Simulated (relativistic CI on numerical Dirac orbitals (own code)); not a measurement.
**Bk⁷⁷⁺: sensitivity of the levels to the model**

Base calculation: Dirac-Coulomb-Breit CI, orbitals from a KLI potential per configuration, QED by a radiative potential, unscaled Slater integrals.

Configuration list (outside the closed core [Ne]): 3s2 3p6 3d2, 3s2 3p5 3d3, 3s 3p6 3d3, 3s2 3p6 3d 4s, 3s2 3p6 3d 4p, 3s2 3p6 3d 4d, 3s2 3p5 3d2 4s, 3s2 3p6 3d 4f, 3s2 3p5 3d2 4p, 3s2 3p6 4s2, 3s2 3p5 3d2 4d, 3s2 3p6 4s 4p, 3s 3p6 3d2 4s, 3s2 3p6 3d 5s, 3s 3p6 3d2 4p, 3s2 3p6 3d 5p, 3s2 3p6 4p 4d, 3s2 3p6 3d 5d, 3s2 3p6 3d 5f, 3s2 3p6 3d 5g, 3s 3p6 3d 4s 4p, 3p6 3d4, 3p5 3d5, 3p5 3d4 4s, 3p6 3d3 4s, 3p5 3d3 4s2, 3s2 3p6 4s 4d, 3s2 3p5 4s2 4d, 3s2 3p6 4p2, 3s2 3p5 4s 4p2, 3s 3p6 3d 4s2, 3s 3p6 4s2 4p, 3s 3p6 4s2 4d. Double excitations out of closed p, d and f shells are left out; levels of such configurations are missing from the list, as are those of other unlisted configurations, and high levels can miss mixing partners. These lack a partner that the ground configuration has and come out too high: 3s2 3p5 3d2 4p, 3s2 3p5 3d2 4d.

Variants: (1) Breit term removed; (2) configuration mixing switched off. Shifts of the energy above 3s2 3p6 3d2 3F_2, in eV, for the lowest level and the first level of each name with at least 55 % of one term (blank where a level changes its place among those of its configuration and J or its character, or is not in the variant):

| Level | Base | Δ(1) | Δ(2) |
| --- | --- | --- | --- |
| 3s2 3p6 3d2 3F_2 | 0.000 | 0.000 | 0.000 |
| 3s2 3p6 3d2 3P_0 | 36.118 | -2.518 | +0.313 |
| 3s2 3p6 3d2 3F_3 | 262.190 | +5.269 | -0.166 |
| 3s2 3p6 3d2 1G_4 | 281.630 | +7.313 | -0.084 |
| 3s2 3p6 3d2 3P_1 | 285.553 | +2.693 | +0.277 |
| 3s2 3p6 3d2 3F_4 | 535.507 | +10.966 | -0.189 |
| 3s2 3p6 3d2 1S_0 | 584.084 | +6.311 | +0.097 |
| 3s2 3p5 3d3 3I°_7 | 925.013 | +19.852 | -0.906 |

At this charge energies of transitions that change n are usually good to better than 1 %, and those within a shell (Δn = 0) to a few per cent.

Ionisation energy from the two ground configurations alone: base 10283.4 eV; Breit term removed 10295.4 eV. The NIST ASD value (theoretical) is 10280 eV.

LS names give the leading component of a level, which can be under half, so a name can repeat, a term be missing and a line seem to break the LS rules.

Cost: 3 timed runs behind this needed 1.1 to 2.6 s of wall time each, on one thread of Intel Xeon 6975P-C (Granite Rapids). The hosts were shared with other jobs.
